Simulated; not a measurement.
All-electron atom: Si4+ in [Ne].

Calculated with a radial shooting solver on a logarithmic mesh with Libxc functionals: scalar-relativistic Kohn-Sham, r2SCAN, spin-polarised, spherical densities, finite nucleus; meta-GGA in the generalised Kohn-Sham scheme; Fermi nuclear charge, rms radius 3.1224 fm.

Energy parts (hartree):
part                      energy
total                 -286.20873
kinetic                287.01372
electron-nucleus      -663.21300
Hartree                109.63760
exchange-correlation   -19.64705

Orbitals (lengths in bohr, moments of r in powers of bohr; <r^-3> diverges for s and p1/2; r(max) is where P^2 peaks):
| orbital | occ. | eigenvalue (hartree) | <r^4> | <r^-3> | r(max) |
|---|---|---|---|---|---|
| 1s | 2 | -68.06468 | 0.0007223 | - | 0.07263 |
| 2s | 2 | -7.21256 | 0.2590 | - | 0.4528 |
| 2p | 6 | -5.52929 | 0.2675 | 49.07 | 0.3871 |

The highest occupied level is 2p at -150.46 eV. The electron density at the nucleus is 1902 e/bohr^3 (large components only). For comparison, the ionisation energy in NIST's Atomic Spectra Database is 166.77 eV (measured). In exact Kohn-Sham theory the highest level is minus the ionisation energy, but local and semilocal functionals leave it too shallow, through self-interaction and a potential that decays too fast; potentials with the right tail come closer.

Cost: the run behind this took 0.09 s on one thread (processor not recorded).
